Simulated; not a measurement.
Results at the PBE0-D4/def2-TZVP geometry: HOMO–LUMO gap (B3LYP/def2-TZVPP) 7.45 eV; HOMO energy (B3LYP/def2-TZVPP) -8.49 eV; ideal-gas entropy at 298 K and 1 bar (rigid rotor, harmonic PBE0-D4/def2-TZVP) 348 J/(mol·K).

Each molecule was computed in one conformer, which needn't be the lowest.

Task: Which molecule gave them?
A. `BC(=C)C[SiH3]`
B. `O[SiH2]OBF`
C. `OB(O)[SiH2]F`
D. `BO[SiH](O)F`

Result: D. The others give `BC(=C)C[SiH3]`: 5.17, -7.42, 351; `O[SiH2]OBF`: 8.82, -9.04, 348; `OB(O)[SiH2]F`: 7.19, -8.16, 345.

B3LYP here is the variant with VWN-RPA as its local correlation; programs differ in this.

Wall times of runs on species here: PBE0-D4/def2-TZVP vibrational analysis (4 runs), 2.1 to 3.2 min each. They ran on 2 to 4 threads of various Arm Neoverse and Intel Xeon processors. Shared hosts; development build.
